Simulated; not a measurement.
Reactions of `[SiH3][O][Ge][O][SiH3]`.

Isolated molecules relaxed with PBE0-D4/def2-TZVP; ΔE leaves out vibrations. CBS: MP2 limit from def2 TZ/QZ plus the TZ coupled-cluster correction, frozen cores. This one scheme is used for every species. Functionals use def2-TZVPP. For Ga, Ge outer-core shells are correlated without core-valence functions, which leaves a few kJ/mol of doubt a bond. Scalar relativity is left out up to krypton. One conformer a species, not always the lowest.

| reaction | CCSD/CBS(def2) (kcal/mol) | PBE0-D4 (kcal/mol) | PBE-D4 (kcal/mol) | r2SCAN-D4 (kcal/mol) |
| --- | --- | --- | --- | --- |
| `[SiH3][O][Ge][O][SiH3]` + `CN[SiH](O)O` → `CN([SiH3])[SiH](O)O` + `[OH][Ge][O][SiH3]` | 12.5 | 10.7 | 9.8 | 11.2 |
| `[SiH3][O][Ge][O][SiH3]` + H₂ → `[SiH3][O][GeH]` + `O[SiH3]` | 26.5 | 26.1 | 27.3 | 28.8 |
| `[SiH3][O][Ge][O][SiH3]` → `[OH][Ge][O][SiH3]` + `[SiH2]` | 79.3 | 80.3 | 77.1 | 83.6 |
| `[SiH3][O][Ge][O][SiH3]` + `CC1N[SiH2]1` → `CC1[SiH2]N1[SiH3]` + `[OH][Ge][O][SiH3]` | 7.4 | 6.2 | 6.0 | 7.1 |
| `[SiH3][O][Ge][O][SiH3]` + HCl → `[SiH3][O][Ge][Cl]` + `O[SiH3]` | -5.2 | -7.1 | -7.3 | -6.3 |
| `[SiH3][O][Ge][O][SiH3]` + `[OH][GaH2]` → `[SiH3][O][GaH2]` + `[OH][Ge][O][SiH3]` | -0.7 | -0.8 | -0.4 | -0.9 |
| `[SiH3][O][Ge][O][SiH3]` + H–F → `[F][Ge][O][SiH3]` + `O[SiH3]` | -3.7 | -4.4 | -5.3 | -5.6 |
| `[SiH3][O][Ge][O][SiH3]` + `[OH][AlH][CH2]F` → `F[CH2][AlH][O][SiH3]` + `[OH][Ge][O][SiH3]` | -2.2 | -2.3 | -2.0 | -2.6 |
| `[SiH3][O][Ge][O][SiH3]` + `OB(S)S` → `[SiH3]OB(S)S` + `[OH][Ge][O][SiH3]` | 2.1 | 2.1 | 1.9 | 2.1 |

Task: Give the CCSD(T)/CBS values in the same order. (An estimate is asked.)

Result: the program gave: 11.7, 27.9, 79.8, 7.2, -5.1, -0.5, -3.2, -2.0, 2.1 kcal/mol.

Largest T1 diagnostic: 0.015, for `[OH][GaH2]`.

Wall-clock times of runs on species here (2 to 15 atoms): PBE-D4/def2-TZVPP single point (20 runs), 0.1 to 6 s each on 2 to 4 threads, plus one NVIDIA H100 GPU for 2 of the runs; PBE0-D4/def2-TZVP vibrational analysis (14 runs), 0.15 s to 3.3 min each on 2 to 4 threads, plus one NVIDIA H100 GPU for one of the runs. They ran on various AMD EPYC and Arm Neoverse processors (where recorded). Some hosts and some GPUs were shared, and the program was a development build.
